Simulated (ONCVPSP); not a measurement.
**Pseudopotential generation for copper: ONCV, PBE, scalar-relativistic.**

Input for ONCVPSP 4.0.1:

```
# ATOM AND REFERENCE CONFIGURATION
# atsym  z   nc   nv     iexc    psfile
  Cu 29.00    3    5        4      upf
#
#   n    l    f
    1    0    2.00
    2    0    2.00
    2    1    6.00
    3    0    2.00
    3    1    6.00
    3    2   10.00
    4    0    0.75
    4    1    0.25
#
# PSEUDOPOTENTIAL AND OPTIMIZATION
# lmax
    2
#
#   l,   rc,      ep,       ncon, nbas, qcut
    0    1.40    0.00    3    6    8.60
    1    1.20    0.00    4    8   14.00
    2    1.45    0.00    4    9   12.60
#
# LOCAL POTENTIAL
# lloc, lpopt,  rc(5),   dvloc0
    4    4    0.80    0.00
#
# VANDERBILT-KLEINMAN-BYLANDER PROJECTORs
# l, nproj, debl
    0    2    3.30
    1    2    2.60
    2    2    3.10
#
# MODEL CORE CHARGE
# icmod, fcfact, rcfact
    0    0.00    0.00
#
# LOG DERIVATIVE ANALYSIS
# epsh1, epsh2, depsh
   -6.00    5.00    0.04
#
# OUTPUT GRID
# rlmax, drl
    6.00    0.01
#
# TEST CONFIGURATIONS
# ncnf
    4
# nvcnf
#   n    l    f
    5
    3    0    2.00
    3    1    6.00
    3    2   10.00
    4    0    1.00
    4    1    0.00
#
    5
    3    0    2.00
    3    1    6.00
    3    2   10.00
    4    0    0.00
    4    1    0.00
#
    5
    3    0    2.00
    3    1    6.00
    3    2    9.00
    4    0    0.00
    4    1    0.00
#
    5
    3    0    2.00
    3    1    6.00
    3    2    8.00
    4    0    0.00
    4    1    0.00
#
```

Command:

```bash
oncvpsp.x < Cu.dat > Cu.out
```

Output (shortened: citation, most of the input echo, consistency checks and plot data are left out):

```
ONCVPSP  (Optimized Norm-Conservinng Vanderbilt PSeudopotential)
scalar-relativistic version 4.0.1

#   n    l    f        energy (Ha)
    1    0    2.00    -3.2529656E+02
    2    0    2.00    -3.9065817E+01
    2    1    6.00    -3.3718988E+01
    3    0    2.00    -4.2373485E+00
    3    1    6.00    -2.6734696E+00
    3    2   10.00    -2.0720347E-01
    4    0    0.75    -1.8521822E-01
    4    1    0.25    -3.7557355E-02

Reference configufation results
  iterations    46
  all-electron total energy (Ha)   -1.65481287D+03

Begin loop to  construct optimized pseudo wave functions
and semi-local pseudopoentials for all angular momenta

Calculating optimized projector #   1

 for l=   0

    Fraction of norm inside rc  0.981149
    Optimizing pswf for qcut=   8.60 a_B^-1,  ecut=  37.02 Ha
    Residual kinetic energy error=  7.54D-07 Ha

    Energy error per electron        Cutoff
         Ha          eV             Ha
         0.01000     0.27211       13.32
         0.00100     0.02721       17.12
         0.00010     0.00272       20.17
         0.00001     0.00027       23.51

Calculating optimized projector #   2

 for l=   0

    Fraction of norm inside rc  0.058652
    Optimizing pswf for qcut=   8.60 a_B^-1,  ecut=  37.02 Ha
    Residual kinetic energy error=  1.01D-06 Ha

    Energy error per electron        Cutoff
         Ha          eV             Ha
         0.01000     0.27211        8.83
         0.00100     0.02721       12.69
         0.00010     0.00272       17.96
         0.00001     0.00027       30.86

Calculating optimized projector #   1

 for l=   1

    Fraction of norm inside rc  0.914665
    Optimizing pswf for qcut=  14.00 a_B^-1,  ecut=  97.95 Ha
    Residual kinetic energy error=  7.61D-09 Ha

    Energy error per electron        Cutoff
         Ha          eV             Ha
         0.01000     0.27211       38.23
         0.00100     0.02721       50.18
         0.00010     0.00272       60.55
         0.00001     0.00027       70.28

Calculating optimized projector #   2

 for l=   1

    Fraction of norm inside rc  0.007623
    Optimizing pswf for qcut=  14.00 a_B^-1,  ecut=  97.95 Ha
    Residual kinetic energy error=  1.70D-09 Ha

    Energy error per electron        Cutoff
         Ha          eV             Ha
         0.01000     0.27211       17.16
         0.00100     0.02721       29.68
         0.00010     0.00272       41.46
         0.00001     0.00027       52.48

   Wellstate for l =  2  n =  5
     eigenvalue =   2.8928
     asymptotic potential =   3.3928
     half-point radius =  2.9437

Calculating optimized projector #   1

 for l=   2

    Fraction of norm inside rc  0.802975
    Optimizing pswf for qcut=  12.60 a_B^-1,  ecut=  79.33 Ha
    Residual kinetic energy error=  8.71D-06 Ha

    Energy error per electron        Cutoff
         Ha          eV             Ha
         0.01000     0.27211       46.29
         0.00100     0.02721       55.46
         0.00010     0.00272       62.49
         0.00001     0.00027       73.77

Calculating optimized projector #   2

 for l=   2

    Fraction of norm inside rc  0.129105
    Optimizing pswf for qcut=  12.60 a_B^-1,  ecut=  79.33 Ha
    Residual kinetic energy error=  4.65D-07 Ha

    Energy error per electron        Cutoff
         Ha          eV             Ha
         0.01000     0.27211       47.50
         0.00100     0.02721       57.96
         0.00010     0.00272       66.07
         0.00001     0.00027       72.45

Construct Vanderbilt / Kleinmman-Bylander projectors

B matrix Hermiticity error, ll=   0
   1   2    4.2397E-04

  Orthonormal projector coefficients  8.4002E+00  2.0367E+00

B matrix Hermiticity error, ll=   1
   1   2    1.3075E-04

  Orthonormal projector coefficients -2.1409E+00  1.2297E+00

B matrix Hermiticity error, ll=   2
   1   2   -3.1439E-04

  Orthonormal projector coefficients -7.7925E+00 -2.6601E+00

Pseudoatom total energy -192.650880

Diagnostic tests using Vanderbilt-Kleinman-Bylander pseudopotentials
  1 or more projectors used as specified by nproj input data

   l    rcore       rmatch      e in        delta e   norm test  slope test

   0   1.4020244   1.4445929  -4.2373485   0.0000074   1.0002509   1.0002199
   0   1.4020244   1.4445929  -0.1852182   0.0000051   1.0000406   1.0000147

   1   1.2000741   1.2365110  -2.6734696   0.0000013   1.0002248   1.0002336
   1   1.2000741   1.2365110  -0.0375574   0.0000019   1.0000702   1.0000688

   2   1.4532604   1.4973846  -0.2072035  -0.0000024   1.0001134   1.0001212
   2   1.4532604   1.4973846   2.8927965   0.0000699   1.0001679   1.0001679

 Testing for bound ghosts
   n   l    E NL Schr. Eq   E Basis Diag.   E Cutoff

   1   0       -4.237341       -4.237322     65.73
   2   0       -0.185213       -0.088218     65.73

   2   1       -2.673468       -2.673445    210.97
   3   1       -0.037555        0.352737    210.97

   3   2       -0.207206       -0.204050    209.96

 Testing for highly-localized positive-energy ghosts
       l    <radius>/rc     E Basis Diag.   E Cutoff

Test configuration 0

   n   l     f        eae           eps        diff
   1   0  2.0000 -325.29655618
   2   0  2.0000  -39.06581687
   2   1  6.0000  -33.71898781
   3   0  2.0000   -4.23734846   -4.23734102    7.44D-06
   3   1  6.0000   -2.67346961   -2.67346829    1.32D-06
   3   2 10.0000   -0.20720347   -0.20720588   -2.40D-06
   4   0  0.7500   -0.18521822   -0.18521316    5.07D-06
   4   1  0.2500   -0.03755736   -0.03755541    1.94D-06

    Total energies and differences
      AE_ref= -1.65481287D+03  AE_tst= -1.65481287D+03  dif=  0.00D+00
      PS_ref= -1.92650880D+02  PS_tst= -1.92650880D+02  dif=  6.51D-11
      PSP excitation error= -6.51D-11

Test configuration 1

   n   l     f        eae           eps        diff
   1   0  2.0000 -325.27451999
   2   0  2.0000  -39.04522397
   2   1  6.0000  -33.69828223
   3   0  2.0000   -4.21529237   -4.21535155   -5.92D-05
   3   1  6.0000   -2.65123870   -2.65129914   -6.04D-05
   3   2 10.0000   -0.18516466   -0.18513568    2.90D-05
   4   0  1.0000   -0.16941097   -0.16944185   -3.09D-05

    Total energies and differences
      AE_ref= -1.65481287D+03  AE_tst= -1.65484922D+03  dif= -3.64D-02
      PS_ref= -1.92650880D+02  PS_tst= -1.92687217D+02  dif= -3.63D-02
      PSP excitation error= -1.46D-05

Test configuration 2

   n   l     f        eae           eps        diff
   1   0  2.0000 -325.59186900
   2   0  2.0000  -39.35290449
   2   1  6.0000  -34.00678728
   3   0  2.0000   -4.53200588   -4.53158124    4.25D-04
   3   1  6.0000   -2.96913099   -2.96872631    4.05D-04
   3   2 10.0000   -0.50194273   -0.50211880   -1.76D-04

    Total energies and differences
      AE_ref= -1.65481287D+03  AE_tst= -1.65454971D+03  dif=  2.63D-01
      PS_ref= -1.92650880D+02  PS_tst= -1.92387848D+02  dif=  2.63D-01
      PSP excitation error=  1.29D-04

Test configuration 3

psatom: WARNING lschvkbb convergence error n,l,iter=   3   1   3
ea(ii),et,emin,emax -3.755541E-02 -4.131095E-02 -4.131095E-02 -4.131095E-02
run_config: WARNING for fully non-local PS atom, stg. 1
 WARNING no output for configuration 4

Test configuration 4

psatom: WARNING lschvkbb convergence error n,l,iter=   3   2   3
ea(ii),et,emin,emax -2.072059E-01 -2.279265E-01 -2.279265E-01 -2.279265E-01
run_config: WARNING for fully non-local PS atom, stg. 1
 WARNING no output for configuration 5
```

The run took about 3.3 s on one core of a shared server CPU.
